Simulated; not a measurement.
Species: Ne IV. Configuration: [He] 2s2 2p2.75 3s0.25 (fractional occupations, a model configuration).

All-electron calculation, Dirac Kohn-Sham, SOGGA, spin-unpolarised, spherical densities, finite nucleus; open shells are shared between the two j in proportion to 2j + 1; Fermi nuclear charge, rms radius 3.0055 fm. Program: a radial shooting solver on a logarithmic mesh with Libxc functionals.

Energy parts (hartree):
| part | energy |
|---|---|
| total | -123.24620 |
| kinetic | 123.34849 |
| electron-nucleus | -279.00489 |
| Hartree | 42.19284 |
| exchange-correlation | -9.78264 |

Orbitals (lengths in bohr, moments of r in powers of bohr; <r^-3> diverges for s and p1/2; r(max) is where P^2 peaks):
orbital      occ.  eigenvalue (hartree)  <r^-3>  r(max)   <1/r>
1s1/2           2             -33.70801       -  0.1028   9.620
2s1/2           2              -3.91055       -  0.6432   1.848
2p1/2    0.916667              -3.08733       -  0.5549   1.754
2p3/2     1.83333              -3.08151   16.80  0.5560   1.750
3s1/2        0.25              -1.07731       -   2.104  0.5957
3p1/2           0              -0.89300       -   2.245  0.5441
3p3/2           0              -0.89218   2.368   2.248  0.5433

The highest occupied level is 3s1/2 at -29.315 eV. The electron density at the nucleus is 655.6 e/bohr^3. The density falls to 0.001 e/bohr^3 at r = 2.78 bohr.

Cost: the run behind this needed 0.07 s of wall time on one thread (processor not recorded).
